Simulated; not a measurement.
Neutral terbium, 65 electrons, occupied as [Kr] 4d10 4f9.25 5s2 5p5.75 6s2 (fractional occupations, a model configuration). Calculated with a radial shooting solver on a logarithmic mesh with Libxc functionals: Dirac Kohn-Sham, LDA (Slater exchange, Perdew-Zunger correlation), spin-unpolarised, spherical densities, finite nucleus; open shells fill j = l - 1/2 first; Fermi nuclear charge, rms radius 5.06 fm.

Unscreened Slater integrals over Kohn-Sham orbitals (cm^-1). Large and small components are both included. Empty in this configuration: 5d3/2.

F0(4f7/2,4f7/2): 224780
F2(4f7/2,4f7/2): 102300
F4(4f7/2,4f7/2): 63387
F6(4f7/2,4f7/2): 45387
F0(4f7/2,4f5/2): 227250
F2(4f7/2,4f5/2): 103630
F4(4f7/2,4f5/2): 64242
G2(4f7/2,4f5/2): 103400
G4(4f7/2,4f5/2): 64108
G6(4f7/2,4f5/2): 45913
F0(4f7/2,6s1/2): 63043
G3(4f7/2,6s1/2): 2455.9
F0(4f7/2,5p3/2): 145400
F2(4f7/2,5p3/2): 50291
G2(4f7/2,5p3/2): 28529
G4(4f7/2,5p3/2): 21326
F0(4f7/2,5d3/2): 84665
F2(4f7/2,5d3/2): 18114
G3(4f7/2,5d3/2): 7541.2
G5(4f7/2,5d3/2): 5472.8
F0(4f5/2,4f5/2): 229780
F2(4f5/2,4f5/2): 105000
F4(4f5/2,4f5/2): 65130
F0(4f5/2,6s1/2): 63143
G3(4f5/2,6s1/2): 2320.9
F0(4f5/2,5p3/2): 146210
F2(4f5/2,5p3/2): 49997
G2(4f5/2,5p3/2): 27845
G4(4f5/2,5p3/2): 20910
F0(4f5/2,5d3/2): 84891
F2(4f5/2,5d3/2): 17770
G1(4f5/2,5d3/2): 10181
G3(4f5/2,5d3/2): 7208.4
F0(6s1/2,6s1/2): 48273
F0(6s1/2,5p3/2): 60714
G1(6s1/2,5p3/2): 4643.9
F0(6s1/2,5d3/2): 52747
G2(6s1/2,5d3/2): 19702
F0(5p3/2,5p3/2): 122640
F2(5p3/2,5p3/2): 65505
F0(5p3/2,5d3/2): 79569
F2(5p3/2,5d3/2): 32605
G1(5p3/2,5d3/2): 35943
G3(5p3/2,5d3/2): 21625
F0(5d3/2,5d3/2): 61969
F2(5d3/2,5d3/2): 29171

Cost: the calculation behind this took 0.15 s (wall time) on one thread (processor not recorded).
